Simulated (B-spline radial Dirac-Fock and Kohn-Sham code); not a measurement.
## Core and valence levels of Hs⁷⁹⁺

System: the Hs⁷⁹⁺ ion, [Ar] 3d10 4s1 (predicted ground configuration); nuclear rms radius 5.9666 fm (A = 269).

Input file task.json (cfg lists n, l and occupation; rrms is the nuclear radius in fm):

```json
{"items": [{
  "Z": 108,
  "q": 79,
  "cfg": [[1, 0, 2], [2, 0, 2], [2, 1, 6], [3, 0, 2], [3, 1, 6], [3, 2, 10], [4, 0, 1]],
  "A": 269,
  "rrms": 5.9666,
  "do": ["binding"]
}]}
```

Launch: `python xray_run.py task.json out`

The computed values come from an atomic code on a B-spline grid: multi-electron Dirac-Fock with separately optimised hole states, Breit and Lamb-shift corrections added in first order. The model has no electron correlation. Energies are counted from the vacuum level. Subshells whose hole state is unreliable or did not converge are left out.

All terms are in eV, carry their sign (relaxation lowers the binding energy) and add up to the binding energy; ⟨r⟩ is the mean radius of the orbital in the initial state.

| subshell | −ε (Koopmans) | relaxation | Breit | QED | binding energy | ⟨r⟩ (bohr) |
| --- | --- | --- | --- | --- | --- | --- |
| K | 180417.5 | -72.04 | -851.63 | -461.89 | 179032.0 | 0.011 |
| L1 | 40833.7 | -26.23 | -118.37 | -86.35 | 40602.7 | 0.043 |
| L2 | 39825.7 | -30.19 | -196.34 | -15.80 | 39583.3 | 0.034 |
| L3 | 30934.1 | -21.25 | -88.89 | -13.19 | 30810.7 | 0.046 |
| M2 | 14388.0 | -5.14 | -45.63 | -4.59 | 14332.6 | 0.104 |
| M3 | 12143.0 | -3.21 | -20.11 | -4.32 | 12115.4 | 0.124 |
| M4 | 11486.8 | -4.85 | -19.60 | 0.80 | 11463.2 | 0.106 |
| M5 | 11079.6 | -4.07 | -13.55 | -0.09 | 11061.9 | 0.112 |
| N1 | 7361.3 | -0.37 | -10.05 | -7.28 | 7343.6 | 0.222 |

For the deepest level, K (1s), the Breit terms make up -0.476 % of the binding energy, QED -0.258 % and orbital relaxation -0.040 %.

Spin-orbit splittings: 2p 8772.6 eV, 3p 2217.2 eV, 3d 401.3 eV.

Going to the tabulated ground configuration of the next ion removes an electron from N1 (4s), computed at 7343.6 eV. NIST lists 7340 ± 140 eV as the ionisation energy of this species (theoretical), -3.65 eV from the computed value, within the stated uncertainty.
